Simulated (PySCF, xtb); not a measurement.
One start, two levels: SiH5, start shape: trigonal bipyramidal.

```xyz
6

Si     0.0000     0.0000     0.0000
H      0.4320     0.9158     0.9639
H     -0.4320    -0.9158    -0.9639
H     -0.0738     1.0285    -0.9440
H     -1.1128    -0.3057     0.7891
H      1.1866    -0.7228     0.1549
```
Charge 0, spin multiplicity 2.

With GFN2-xTB as run in xtb the first stationary point (minimum) lies 12.8 kcal/mol below the start; the intended bonds are there, in a shape that is trigonal bipyramidal; point group D3h.

Question: What does PBE0-D3(BJ)/def2-SVP, unrestricted, density fitting (PySCF) give from the same start?

Answer: A different structure: the first stationary point (first-order saddle, 382i cm⁻¹; D3h, trigonal bipyramidal, probably held by the symmetry of the start) lies 23.5 kcal/mol below the start; after following the imaginary mode down by a further 6.16 kcal/mol, it ends as a complex of H4Si + H (closest contact H3···H6 3.1 Å), SMILES [H].[SiH4]; point group C3v.
Bond lengths (Å): Si1–H2 1.493, Si1–H4 1.493, Si1–H5 1.493, Si1–H6 1.493; angles (°): H2–Si1–H4 109.4, H2–Si1–H5 109.4, H2–Si1–H6 109.4, H4–Si1–H5 109.5, H4–Si1–H6 109.5, H5–Si1–H6 109.5; closest contact between the pieces: H3···H6 3.14. GFN2-xTB: This xTB method has no spin polarisation; the multiplicity only sets the occupations.
PBE0-D3(BJ): <S²> = 0.75.
PBE0-D3(BJ): At the end point: Which piece holds the spin is not read from the run.
PBE0-D3(BJ): At the end point: Distances between the pieces and their soft modes are only loosely converged. Bonds are judged by distance (1.2 times the sum of covalent radii, 1.32 for bridging hydrogen, 1.5 where pieces are held stiffly; atoms across a flat four-ring of two O, N, S or halogen bridges, and doubly bridged s-block atoms, are not joined).
